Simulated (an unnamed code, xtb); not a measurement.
One start relaxed at several levels (xtb for GFN2-xTB, else the unnamed code in def2-TZVP; correlated levels with the program's default frozen cores; the unnamed code runs restricted): boric acid (intended: SMILES OB(O)O), reference geometry (rough xTB geometry).

```xyz
7

O      0.9637    -1.0999     0.5255
B      0.2050    -0.1170    -0.0035
O     -1.0398     0.1032     0.5313
O      0.7270     0.5943    -1.0358
H      0.5401    -1.5554     1.2521
H     -1.5575     0.8131     0.1549
H      0.1617     1.2618    -1.4243
```
Charge 0, spin multiplicity 1.

MP2 started from a stationary point reached with PBE0-D3(BJ)/def2-TZVP. Bonds are judged by distance (1.2 times the sum of covalent radii, 1.32 for bridging hydrogen, 1.5 where pieces are held stiffly; atoms across a flat four-ring of two O, N, S or halogen bridges, and doubly bridged s-block atoms, are not joined).

| level | first stationary point | lowering from it (kcal/mol) | final structure | point group | B–O bonds (Å) | O–H bonds (Å) | lowest mode (cm⁻¹) | rough cost (core-s, shared machine) |
|---|---|---|---|---|---|---|---|---|
| GFN2-xTB | minimum | 0.0 | same bonds | Cs | 1.350 to 1.372 | 0.956 to 0.957 | 394 | - |
| PBE-D3(BJ) | minimum | 0.0 | same bonds | Cs | 1.373 to 1.389 | 0.968 to 0.970 | 274 | 30 |
| PBE0-D3(BJ) | minimum | 0.0 | same bonds | Cs | 1.360 to 1.376 | 0.957 to 0.959 | 293 | 50 |
| MP2 | minimum | 0.0 | same bonds | Cs | … | … | … | 100 (from a pre-relaxed start) |

Problem. Estimate the withheld MP2 entries.

Solution. 
- MP2, B–O bonds (Å): 1.366 to 1.383
- MP2, O–H bonds (Å): 0.961 to 0.964
- MP2, lowest mode (cm⁻¹): 281

GFN2-xTB: Another start of this set ends 5.06 kcal/mol lower at this level (same bonds; that end against this one: another conformation or arrangement; C3h).
PBE-D3(BJ): Another start of this set ends 4.35 kcal/mol lower at this level (same bonds; that end against this one: another conformation or arrangement; C3h).
PBE0-D3(BJ): Another start of this set ends 4.59 kcal/mol lower at this level (same bonds; that end against this one: another conformation or arrangement; C3h).
MP2: Another start of this set ends 4.69 kcal/mol lower at this level (same bonds; that end against this one: another conformation or arrangement; C3h).
